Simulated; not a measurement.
Reactions of C2H3FOSi (`C#CO[SiH2]F`).

Calculated with an electronic-structure code (gas phase, PBE0-D4/def2-TZVP geometries, no zero-point term in ΔE). CBS: MP2 limit from def2 TZ/QZ plus the TZ coupled-cluster correction, frozen cores. This one scheme is used for every species, atoms too. Functionals use def2-TZVPP. B3LYP here is the variant with VWN-RPA as its local correlation; programs differ in this. Open shells (•) are unrestricted, without spin–orbit coupling. Spin–orbit coupling would lower the free atoms: a little for C, F, O, Si. Each species was taken in one conformer, which may not be the lowest.

| reaction | B3LYP-D4 (eV) | HF/CBS(def2) (eV) |
| --- | --- | --- |
| `C#CO[SiH2]F` → `C#CO` + `F[SiH]` | 3.12 | 3.27 |
| `C#CO[SiH2]F` + `CBCC` → `C#CCBCC` + `O[SiH2]F` | -0.77 | -0.71 |
| `C#CO[SiH2]F` + `OCO` → `OCO[SiH2]F` + `C#CO` | -0.02 | 0.01 |
| `C#CO[SiH2]F` → `F[SiH]1C=CO1` | -1.08 | -0.89 |
| `C#CO[SiH2]F` → 2 C• + F• + 3 H• + O• + Si• | 34.19 | 24.62 |

Give the CCSD(T)/CBS values in the same order. (An estimate is asked.)

Computed: 3.21, -0.90, 0.00, -1.18, 34.36 eV.

Largest T1 diagnostic: 0.015, for `F[SiH]`.

Wall-clock times of runs on species here (3 to 15 atoms): PBE0-D4/def2-TZVPP single point (9 runs), 0.4 to 16 s each; CCSD(T)/def2-TZVPP single point (9 runs), 0.75 s to 20 min each. They ran on 2 to 4 threads of various AMD EPYC, Arm Neoverse and Intel Xeon processors (where recorded). Some hosts were shared, and the program was a development build.
